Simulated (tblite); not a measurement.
C₄H₁₂GeSi.
SMILES with atom numbers: `[SiH3:1][CH2:2][GeH2:3][CH:4]1[CH2:5][CH2:6]1` (hydrogens: H7, H8, H9 on Si1; H10, H11 on C2; H12, H13 on Ge3; H14 on C4; H15, H16 on C5; H17, H18 on C6)

Cartesian coordinates in Å at the GFN2-xTB level; atoms count from 1:
```
atom  x, y, z in Å
Si1    2.3345   -0.9059    0.1613
C2     1.8422    0.6129   -0.8656
Ge3   -0.0986    0.7387   -1.1999
C4    -1.1250    0.8381    0.4608
C5    -1.5102   -0.4333    1.1596
C6    -2.5575    0.3918    0.4933
H7     1.8911   -2.1267   -0.5178
H8     3.7950   -0.9226    0.2945
H9     1.7267   -0.8280    1.4919
H10    2.3620    0.5961   -1.8228
H11    2.1617    1.5197   -0.3521
H12   -0.5906   -0.4565   -1.9780
H13   -0.3941    1.9423   -2.0709
H14   -0.8793    1.6721    1.1089
H15   -1.2370   -1.3716    0.6960
H16   -1.4816   -0.4593    2.2392
H17   -2.9930    0.0116   -0.4202
H18   -3.2550    0.9402    1.1099
```

All values are computed: GFN2-xTB (tblite) harmonic vibrations without scaling, gas phase. This tight-binding method is rough: wavenumbers can miss measured ones by several per cent, in bad cases by 10 to 20. Modes of hydrogen on germanium and silicon can be 10 to 20 % off. One conformer, not necessarily the lowest.

Harmonic wavenumbers (cm⁻¹): 39.8, 46.8, 97.1, 127.3, 152.8, 212.4, 263.7, 405.1, 479.8, 490.5, 530.5, 598.2, 632.6, 668.5, 724.9, 764.9, 783.9, 787.8, 797.6, 811.1, 834.9, 848.5, 961.8, 990.7, 999.4, 1016.7, 1065.4, 1071.1, 1100.6, 1109.2, 1156.9, 1231.4, 1328.3, 1436.1, 1442.1, 1485.2, 1888.1, 1965.8, 2235.8, 2238.8, 2246.7, 2964.9, 2976.2, 3011.7, 3057.3, 3065.3, 3073.7, 3087.4.

A = 2621, B = 1221, C = 897.4 MHz; mass 161.992 u (most abundant isotopes); point group C1, symmetry number 1.

Task: What is the zero-point energy?

Result: ½Σν̃ = 29653 cm⁻¹ = 354.72 kJ/mol.

Task: Give the ideal-gas entropy at 298.15 K and 1 bar in the rigid-rotor, harmonic-oscillator model (classical rotation).

Result: Translation 172.31, rotation 121.78, vibration 124.07: S = 418.2 J/(mol K).

Task: And Cp and H(298.15 K) − H(0)?

Result: Cp = 159.92 J/(mol K), of which vibrations give 126.66 (their classical limit is 48 R = 399.1); H(298.15 K) − H(0) = 28.68 kJ/mol without the zero-point energy, 18.76 from vibrations.

Task: Blend soft modes into free rotors: weight 1/[1 + (100 cm⁻¹/ν̃)⁴] for the oscillator and the rest for a rotor with moment μB/(μ + B), μ = h/(8π²ν), B = 10⁻⁴⁴ kg m². What vibrational entropy results?

Result: 110.73 J/(mol K) in place of 124.07, which changes −T·S at 298.15 K by +3.98 kJ/mol.

Task: What must be added to the electronic energy to get the Gibbs energy at 298.15 K and 1 bar?

Result: ZPE + [H(298.15 K) − H(0)] − T·S = 354.72 + 28.68 − 124.67 = 258.73 kJ/mol.

Hindered rotation and anharmonicity are outside this model. Other conformers, if any are populated, would add a mixing term that is left out. The structure is chiral; the term R ln 2 for an equal mix with its mirror image is left out.

Timing: the GFN2-xTB harmonic vibrations run behind this (18 atoms in its input) took 0.59 s (wall time) on one thread of Arm Neoverse V2. The host was shared, so the time is rough.
